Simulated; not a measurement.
Reactions of CH4BNO (`BOC=N`).

Calculated with an electronic-structure code (gas phase, PBE0-D4/def2-TZVP geometries, no zero-point term in ΔE). CCSD(T)/CBS adds triple-zeta CCSD(T) − MP2 to the extrapolated MP2 energy (def2 sets, frozen cores). This one scheme is used for every species. For Ga outer-core shells are correlated without core-valence functions, which leaves a few kJ/mol of doubt a bond. Scalar relativity is left out up to krypton. Each species was taken in one conformer, which may not be the lowest.

Q: Order these by ΔE at CCSD(T)/CBS, lowest first. (Best estimate.)
A. `BOC=N` + `[SH][GaH][Cl]` → `B[S][GaH][Cl]` + `N=CO`
B. `BOC=N` + `B1CN1` → `BB1CN1` + `N=CO`
C. `BOC=N` + `OCF` → `N=COCF` + `BO`
D. `BOC=N` + `C=C[SiH2]N` → `BN[SiH2]C=C` + `N=CO`
E. `BOC=N` + `N[SiH2][AlH2]` → `B[SiH2]N` + `N=C[O][AlH2]`
F. `BOC=N` + `CS[SiH2]O` → `BO[SiH2]SC` + `N=CO`
G. `BOC=N` + `N[Si](F)(F)[SiH3]` → `N=COBN` + `F[SiH](F)[SiH3]`
H. `BOC=N` + `NCS` → `N=CNCS` + `BO`

A: H (-0.68 eV), G (-0.59 eV), D (-0.32 eV), F (-0.23 eV), C (0.00 eV), E (+0.08 eV), A (+0.26 eV), B (+1.17 eV).

Largest T1 diagnostic: 0.015, for `BOC=N`.

Wall times of runs on species here (5 to 13 atoms): PBE0-D4/def2-TZVP relaxation (21 runs), 3.9 s to 1.9 min each; PBE0-D4/def2-TZVP vibrational analysis (19 runs), 13 s to 5.3 min each. They ran on 2 to 4 threads of various AMD EPYC, Arm Neoverse and Intel Xeon processors (where recorded). Some hosts were shared, so the times are rough. The program was a development build.
